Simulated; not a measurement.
```yaml
crystal:
  periodic: [false, false, false]
  atoms:
    - {symbol: C, position_ang: [-1.557857, -0.863907, -1.083565]}
    - {symbol: Si, position_ang: [-0.039752, -1.387848, -0.042567]}
    - {symbol: Al, position_ang: [0.278666, 0.048054, 1.959225]}
    - {symbol: S, position_ang: [1.460263, 1.887004, 1.960715]}
    - {symbol: Al, position_ang: [1.551071, 2.233547, -0.178696]}
    - {symbol: H, position_ang: [-2.508573, -0.925903, -0.452650]}
    - {symbol: H, position_ang: [-1.496950, 0.116122, -1.438936]}
    - {symbol: H, position_ang: [-1.619360, -1.573161, -1.922232]}
    - {symbol: H, position_ang: [1.146621, -1.284043, -0.887813]}
    - {symbol: H, position_ang: [-0.257724, -2.795000, 0.442342]}
    - {symbol: H, position_ang: [-0.278793, -0.347749, 3.453569]}
    - {symbol: H, position_ang: [0.647890, 1.477964, -1.141739]}
    - {symbol: H, position_ang: [2.558922, 3.450780, -0.662079]}
basis:
  gaussian: {orbitals: cc-pVTZ, final_grid: {core_spheres: 20, valence_spheres: 16, degree: 47}}
hamiltonian: {xc: {name: PBE0}, dispersion: rvv10}
accuracy: high
output: {forces: true}
```

```sh
$ dft run in.yaml --threads 4 --pin off --events-out ev --progress --plain --max-ram 10444MiB
```

(1) How does the program answer? (Estimate.)

Answers

(1) The calculation gave: The input was rejected before any iteration.
```
Error: inconsistent input (hamiltonian.dispersion, hamiltonian.xc): `dispersion: rvv10` has no transferable b for PBE exchange — Sabatini et al. (2013) fitted b=6.3 to rPW86, and the PBE refits of Peng & Perdew (2017) are task-dependent (b=6.6 S22 / b=10.0 layered). Use `xc: {exchange: rpw86, correlation: pbe}` for the original rVV10 or `xc: r2scan` for the r²SCAN+rVV10 pairing
```
